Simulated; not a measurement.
Reaction (ligand exchange at a B–C bond): `BCC[SiH2]C` + `CC=N` → `BN=CC` + `CC[SiH2]C`

Computed with an electronic-structure code on PBE0-D4/def2-TZVP structures; ΔE is electronic, products minus reactants. CCSD(T)/CBS is the MP2 limit (def2-TZVPP, def2-QZVPP) plus CCSD(T) − MP2 in def2-TZVPP, frozen cores. Each species was taken in one conformer, which may not be the lowest.

`BCC[SiH2]C`:

```xyz
16

B    -0.343    0.186   -2.763
C     0.198    0.074   -1.313
C    -0.650   -0.661   -0.271
Si    0.135   -0.760    1.432
C     0.432    0.942    2.157
H    -1.407   -0.267   -3.083
H     0.316    0.744   -3.596
H     1.207   -0.365   -1.384
H     0.420    1.105   -0.991
H    -1.630   -0.179   -0.178
H    -0.859   -1.681   -0.613
H     1.438   -1.481    1.321
H    -0.741   -1.546    2.348
H    -0.507    1.493    2.255
H     0.883    0.868    3.149
H     1.106    1.529    1.528
```

`CC=N`:

Cartesian coordinates in Å:
```
C 0.069 0.027 0.817
C -0.251 0.344 -0.607
N 0.020 -0.338 -1.634
H -0.850 -0.023 1.410
H 0.600 -0.923 0.907
H 0.682 0.820 1.254
H -0.786 1.286 -0.770
H 0.517 -1.194 -1.376
```

`BN=CC`:

Cartesian coordinates in Å:
```
B -0.664 -1.954 0.343
N -0.537 -0.613 0.221
C -0.405 0.617 0.104
C 0.841 1.293 -0.366
H -0.376 -2.470 1.385
H -1.061 -2.586 -0.594
H -1.247 1.272 0.358
H 1.205 1.982 0.402
H 1.616 0.565 -0.598
H 0.627 1.895 -1.255
```

`CC[SiH2]C`:

```xyz
14

C     1.029   -1.178   -0.924
C     0.667    0.303   -0.994
Si   -0.010    0.997    0.614
C    -1.570    0.112    1.152
H     0.157   -1.794   -0.692
H     1.439   -1.539   -1.871
H     1.777   -1.369   -0.150
H    -0.075    0.477   -1.782
H     1.544    0.896   -1.274
H     1.027    0.859    1.680
H    -0.295    2.452    0.447
H    -2.351    0.200    0.392
H    -1.957    0.535    2.082
H    -1.382   -0.951    1.322
```

| level | ΔE (eV) |
| --- | --- |
| HF/def2-TZVPP | -1.16 |
| SCS-MP2/def2-QZVPP | -1.26 |

(1) What does CCSD(T)/CBS give? (Best estimate.)

Largest T1 diagnostic among the species: 0.015.

Answers

(1) The program gave: -1.26 eV. The listed levels differ from it by 0.10, 0.00 eV.

In def2-TZVPP, CCSD(T) changes the Hartree–Fock value by −0.10 eV (the triples alone add −0.03 eV) and MP2 changes it by −0.13 eV. From PBE to PBE0 (25 % exact exchange), in def2-TZVPP and without D4, ΔE moves by +0.09 eV.

CCSD(T)/CBS has its own doubt, a few kJ/mol and more with outer-core shells, so smaller differences from it don't rank the levels.

Wall-clock times of runs on species here (8 to 16 atoms): PBE0-D4/def2-TZVPP single point (4 runs), 1.1 to 3.7 s each; MP2/def2-QZVPP single point (4 runs), 6.5 to 36 s each; PBE0-D4/def2-TZVP relaxation (4 runs), 13 to 25 s each; CCSD(T)/def2-TZVPP single point (4 runs), 12 s to 15 min each; PBE0-D4/def2-TZVP vibrational analysis (3 runs), 29 s to 1.9 min each. They ran on 2 to 4 threads of Arm Neoverse V2 or Intel Xeon Platinum 8488C (where recorded). Some hosts were shared with other jobs. The program was a development build.
